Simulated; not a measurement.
A set of 12 reactions (ligand exchange), with CCSD(T)/CBS values in kJ/mol:

| reaction | ΔE |
| --- | --- |
| `[F][Ti]([F])([SH])[Cl]` + H–F → `[F][Ti]([F])([F])[SH]` + HCl | -9.2 |
| `C[O][Sc]([F])[F]` + `O[SiH3]` → `[F][Sc]([F])[O][SiH3]` + CH₃OH | -18.8 |
| `CB(C)OC=O` + HCl → `CB(C)Cl` + `O=CO` | 6.9 |
| `CCCBO` + `[OH][SnH3]` → `OB[O][SnH3]` + `CCC` | -152.5 |
| `[OH][GeH]1[O][AlH]1` + NH₃ → `[NH2][GeH]1[O][AlH]1` + H₂O | 20.2 |
| `[SiH3]C1=CC1Cl` + `[OH][Al]([OH])[Br]` → `[OH][Al]([Br])[O][SiH3]` + `ClC1C=C1` | -82.8 |
| `[NH2][Al]([OH])[Br]` + HBr → `[NH2][Al]([Br])[Br]` + H₂O | -34.8 |
| `C=NB(F)[SiH3]` + `[SH][GeH3]` → `[SiH3][S][GeH3]` + `C=NBF` | -80.3 |
| `O[PH][InH2]` + H₂S → `OPS` + `[InH3]` | 7.3 |
| `C=C(F)[SiH2]N` + `C=N` → `C=N[SiH2]N` + `C=CF` | -45.2 |
| `B[SiH](F)C=C` + H₂S → `B[SiH](F)S` + `C=C` | -66.6 |
| `[SiH3]C1=CC1` + `NN[SiH3]` → `NN([SiH3])[SiH3]` + `C1=CC1` | -29.8 |

Gas-phase electronic energies from the program, PBE0-D4/def2-TZVP geometries. CBS: MP2 limit from def2 TZ/QZ plus the TZ coupled-cluster correction, frozen cores. This one scheme is used for every species. DFT in def2-TZVPP. B3LYP here is the variant with VWN-RPA as its local correlation; programs differ in this. def2 core potentials past Kr. For Br, Ge, In, Sc, Sn, Ti outer-core shells are correlated without core-valence functions, which leaves a few kJ/mol of doubt a bond. Scalar relativity is left out up to krypton. Each species was taken in one conformer, which may not be the lowest. Close contacts that the SMILES don't draw, and that count in the energies: S···B 2.08 Å in `B[SiH](F)S`.

(1) Give the mean, mean absolute and largest difference (level minus CCSD(T)/CBS, kJ/mol) for: PBE-D4, r2SCAN-D4, PBE0-D4, ωB97X-V, ωB97M-V, B2PLYP, PBE0, B3LYP, HF/def2-TZVPP, MP2/def2-TZVPP, CCSD/def2-TZVPP, HF/CBS(def2), MP2/CBS(def2), CCSD/CBS(def2). (Estimate.)

The largest T1 diagnostic in the set is 0.025, for `[F][Ti]([F])([SH])[Cl]` (customary mark 0.02).

CCSD(T)/CBS is a level of theory with its own doubt, and the functionals carry their triple-zeta basis error, so these figures describe this set and don't rank the functionals.

Results:

(1) The program gave:
```csv
level,mean,mean absolute,largest
PBE-D4,0.6,9.9,-30.2
r2SCAN-D4,-1.1,6.4,-18.2
PBE0-D4,-0.5,6.1,-18.8
ωB97X-V,-0.5,4.1,-19.2
ωB97M-V,-1.4,3.7,-14.3
B2PLYP,0.2,4.2,8.7
PBE0,-0.4,6.8,-18.9
B3LYP,1.1,6.1,-16.1
HF/def2-TZVPP,-1.0,12.4,54.9
MP2/def2-TZVPP,-1.4,3.3,-8.7
CCSD/def2-TZVPP,0.5,4.3,-13.2
HF/CBS(def2),-1.3,13.3,56.2
MP2/CBS(def2),-2.0,4.4,-10.6
CCSD/CBS(def2),-0.1,2.3,9.7
```

Wall-clock times of runs on species here (2 to 14 atoms): PBE-D4/def2-TZVPP single point (45 runs), 0.2 to 11 s each; r2SCAN-D4/def2-TZVPP single point (45 runs), 0.45 to 16 s each; B97M-V/def2-TZVPP single point (39 runs), 0.45 to 22 s each; wB97M-V/def2-TZVPP single point (45 runs), 0.55 to 33 s each; PBE0-D4/def2-TZVP relaxation (45 runs), 0.6 s to 2 min each; PBE0-D4/def2-TZVP vibrational analysis (39 runs), 0.8 s to 3.7 min each. They ran on 2 to 4 threads of various AMD EPYC, Arm Neoverse and Intel Xeon processors (where recorded). Some hosts were shared, so the times are rough. The program was a development build.
